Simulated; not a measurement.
Reaction (hydrogenolysis of a C–C bond): `C=COCCCC` + H₂ → `C=COCCC` + CH₄

Gas-phase electronic energies from the program, PBE0-D4/def2-TZVP geometries. CCSD(T)/CBS is the MP2 limit (def2-TZVPP, def2-QZVPP) plus CCSD(T) − MP2 in def2-TZVPP, frozen cores. This one scheme is used for every species. Each species was taken in one conformer, which may not be the lowest.

```
   species  MP2/def2-TZVPP energy (Eh)
`C=COCCCC`                  -310.40921
        H₂                    -1.16460
 `C=COCCC`                  -271.18651
       CH₄                   -40.41206
```

(1) Work out ΔE.

Largest T1 diagnostic among the species: 0.011.

Results:

(1) ΔE = (-271.18651) + (-40.41206) − (-310.40921) − (-1.16460) = -0.02476 Eh = -65.0 kJ/mol. CCSD(T)/CBS gives -68.0 kJ/mol.

In def2-TZVPP, CCSD(T) changes the Hartree–Fock value by +22.4 kJ/mol (the triples alone add +4.0 kJ/mol) and MP2 changes it by +25.9 kJ/mol. The D4 term adds +11.0 kJ/mol with B3LYP and +6.3 kJ/mol with PBE0; it sums over pairs of atoms, weighted by their polarisabilities, and B3LYP, whose exchange is more repulsive, gets the larger term.

B3LYP here is the variant with VWN-RPA as its local correlation; programs differ in this.

Wall-clock times of runs on species here (2 to 19 atoms): PBE0-D4/def2-TZVP vibrational analysis (2 runs), 0.15 to 1.7 s each on 2 threads; MP2/def2-QZVPP single point (2 runs), 9 to 17 s each on one NVIDIA H100 GPU, with 2 threads. The processor was AMD EPYC 7R13 (where recorded). Some hosts and some GPUs were shared, and the program was a development build.
